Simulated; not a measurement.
A set of 12 reactions (redistribution), with CCSD(T)/CBS values in kJ/mol:

```tsv
reaction	ΔE
`CBCCCl` + `C=N[SiH2]C` → `C=NBC` + `C[SiH2]CCCl`	-60.4
`C[Si](O)(Cl)Cl` + `O[SiH2]/C=C/[SiH3]` → `C[Si](O)([SiH3])Cl` + `O[SiH2]/C=C/Cl`	165.5
`N=[C]([SeH])[InH2]` + `NC([SiH3])[AsH2]` → `N[CH]([AsH2])[InH2]` + `N=C([SiH3])[SeH]`	11.0
`C=C(F)[SiH2]S` + `OBN[SiH3]` → `[SiH3]N[SiH2]S` + `C=C(F)BO`	16.6
`F[SiH2]O[SiH2]Cl` + `O/C=C/[SiH2]O` → `O[SiH2]O[SiH2]F` + `O[SiH2]/C=C/Cl`	-1.6
`O=C[SiH2][SiH](O)Cl` + `O[SiH](O)N[SiH2]F` → `O=C[SiH2][SiH2]F` + `O[SiH](O)N[SiH](O)Cl`	-5.9
`O=C[SiH2][SiH](O)Cl` + `[F][GeH2][Cl]` → `O[SiH](Cl)[GeH2][Cl]` + `O=C[SiH2]F`	-88.3
`O=C[SiH2][SiH](O)Cl` + `C[S][GeH2][Cl]` → `O[SiH](Cl)[S][GeH2][Cl]` + `C[SiH2]C=O`	-133.8
`[SiH3][B](Cl)[GaH2]` + `O[Si](F)(Cl)Br` → `F[Si]([SiH3])(Cl)Br` + `O[B](Cl)[GaH2]`	-48.0
`F[SiH2]O[SiH2]Cl` + `[OH][SnH2][F]` → `O[SiH2]O[SiH2]Cl` + `[F][SnH2][F]`	10.0
`Cl[SiH2]CBr` + `N[SiH2][SiH](N)O` → `N[SiH2][SiH2]Cl` + `N[SiH](O)CBr`	-12.6
`O=C[SiH2][SiH](O)Cl` + `OBN[SiH2]O` → `O[SiH2]N[SiH](O)Cl` + `O=C[SiH2]BO`	23.0
```

Calculated with an electronic-structure code (gas phase, PBE0-D4/def2-TZVP geometries, no zero-point term in ΔE). CCSD(T)/CBS is the MP2 limit (def2-TZVPP, def2-QZVPP) plus CCSD(T) − MP2 in def2-TZVPP, frozen cores. Double bonds are as drawn, so ΔE can hold a change between cis and trans. DFT in def2-TZVPP. B3LYP here is the variant with VWN-RPA as its local correlation; programs differ in this. Elements past krypton have def2 core potentials. For As, Br, Ga, Ge, In, Se, Sn outer-core shells are correlated without core-valence functions, which leaves a few kJ/mol of doubt a bond. Scalar relativity is left out up to krypton. Each species was taken in one conformer, which may not be the lowest.

Problem. Give the mean, mean absolute and largest difference (level minus CCSD(T)/CBS, kJ/mol) for: PBE-D4, r2SCAN-D4, PBE0-D4, ωB97X-V, ωB97M-V, PBE, PBE0, B3LYP, MP2/def2-TZVPP, SCS-MP2/def2-TZVPP, CCSD(T)/def2-TZVPP, MP2/def2-QZVPP, SCS-MP2/def2-QZVPP, HF/CBS(def2). (Best estimate.)

Solution. The calculation gave: 
```
             level  mean  mean absolute  largest
            PBE-D4  -0.5           11.1    -24.0
         r2SCAN-D4  -0.1            5.2    -11.4
           PBE0-D4   0.3            7.4    -14.0
           ωB97X-V   1.4            4.5      9.7
           ωB97M-V   0.0            3.4      7.3
               PBE   0.5           11.9    -24.8
              PBE0   1.2            8.0    -14.4
             B3LYP   1.3            6.6     14.5
    MP2/def2-TZVPP   0.1            2.6     -9.9
SCS-MP2/def2-TZVPP   1.2            2.4      5.7
CCSD(T)/def2-TZVPP   0.6            1.7      5.7
    MP2/def2-QZVPP  -0.2            2.6    -10.9
SCS-MP2/def2-QZVPP   1.0            2.3      5.7
      HF/CBS(def2)   6.3            7.2     20.2
```

The largest T1 diagnostic in the set is 0.017, for `O=C[SiH2]BO` (customary mark 0.02).

CCSD(T)/CBS is a level of theory with its own doubt, and the functionals carry their triple-zeta basis error, so these figures describe this set and don't rank the functionals.

Wall times of runs on species here (5 to 14 atoms): PBE-D4/def2-TZVPP single point (43 runs), 0.85 to 14 s each on 2 to 4 threads, plus one NVIDIA H100 GPU for 4 of the runs; r2SCAN-D4/def2-TZVPP single point (43 runs), 1.6 to 17 s each on 2 to 4 threads, plus one NVIDIA H100 GPU for 4 of the runs; B97M-V/def2-TZVPP single point (29 runs), 2.3 to 17 s each on 2 to 4 threads; wB97M-V/def2-TZVPP single point (43 runs), 3.4 to 20 s each on 2 to 4 threads, plus one NVIDIA H100 GPU for 4 of the runs; PBE0-D4/def2-TZVP relaxation (43 runs), 7.5 s to 2.4 min each on 2 to 4 threads, plus one NVIDIA H100 GPU for 5 of the runs; PBE0-D4/def2-TZVP vibrational analysis (29 runs), 9.5 s to 3.6 min each on 2 to 4 threads. They ran on various AMD EPYC, Arm Neoverse and Intel Xeon processors (where recorded). Some hosts and some GPUs were shared, and the program was a development build.
